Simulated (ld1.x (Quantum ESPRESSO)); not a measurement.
**How hard is this bismuth (Bi) RRKJ potential?**

| Property | Result |
| --- | --- |
| Element | Bi |
| Generator | ld1.x (Quantum ESPRESSO) 7.5 |
| Type | norm-conserving RRKJ (Kleinman–Bylander form) |
| Functional | PBE |
| Relativity | fully relativistic |
| Frozen core | [Kr] 4d10 4f14 5s2 |
| Valence charge | 21 |
| Reference configuration | 5p6 5d10 6s2 6p3 |
| Partial waves | 5p (bound): rc 1.45 bohr; 5d (bound): rc 1.25 bohr; 6s (bound): rc 1.55 bohr |
| Local potential | the s channel |
| Core correction | Bessel-smoothed model core inside 0.95 bohr |

Open shells are filled in proportion to 2j + 1 (rel_dist='average').

Occupied shells without a wave of their own: 6p. They enter only through the test configuration that unscreens the potential, and ld1.x also counts them in the model core charge.

The pseudo-atom Hamiltonian at the reference potential is diagonalised in spherical Bessel functions j_l(qr) that vanish at 20 bohr, with q² up to the cutoff. All-electron valence levels (Ry): 5p1/2 -8.3633, 6p1/2 -0.4401, 5p3/2 -6.5520, 6p3/2 -0.2989, 5d3/2 -2.1122, 5d5/2 -1.8920, 6s -1.0581.

Question: How do the lowest levels (Ry) of each channel move with the cutoff, and are there ghosts?

Answer:

```csv
cutoff (Ry),p1/2 #1,p1/2 #2,p3/2 #1,p3/2 #2,p3/2 #3,d3/2 #1,d3/2 #2,d5/2 #1,d5/2 #2,s #1,s #2,f #1,f #2,Σ f·Δε (mRy)
8,-3.4093,-0.1080,-3.5177,-0.1031,0.0459,-0.1550,0.0600,-0.1636,0.0597,-0.9508,-0.0395,0.1057,0.2238,40898.8
21,-7.6963,-0.2843,-6.3805,-0.2288,0.0292,-1.3401,0.0492,-1.2896,0.0495,-1.0092,-0.0443,0.1057,0.2238,8832.5
45,-8.3627,-0.2888,-6.5411,-0.2307,0.0290,-2.0864,0.0473,-1.8621,0.0479,-1.0512,-0.0484,0.1057,0.2237,345.3
70,-8.3632,-0.2898,-6.5517,-0.2310,0.0290,-2.0964,0.0473,-1.8739,0.0479,-1.0565,-0.0487,0.1057,0.2237,179.3
120,-8.3633,-0.2901,-6.5520,-0.2311,0.0290,-2.1120,0.0473,-1.8918,0.0479,-1.0576,-0.0488,0.1057,0.2237,4.4
230,-8.3633,-0.2902,-6.5521,-0.2312,0.0290,-2.1123,0.0473,-1.8921,0.0479,-1.0580,-0.0488,0.1057,0.2237,0.4
400,-8.3633,-0.2902,-6.5521,-0.2312,0.0290,-2.1124,0.0473,-1.8921,0.0479,-1.0580,-0.0488,0.1057,0.2237,0.0
```

Result: no extra level below or beside the all-electron valence levels (p1/2, p3/2, d3/2, d5/2, s, f tested); 10 mRy is reached at 110 Ry and 1 mRy at 180 Ry.

The potential misses its own reference levels by up to 2.0 eV, so it is not fit for use. ld1.x takes every shell without a wave as core, so the model core holds the 6p electrons as well and exchange and correlation see them twice. This cancels in the reference configuration, but the file is broken for other ones, and its errors say nothing about a proper core correction. Its largest configuration-test error is +8746 meV.

Run time: the calculation behind this needed 5.6 s on one thread (processor not recorded).
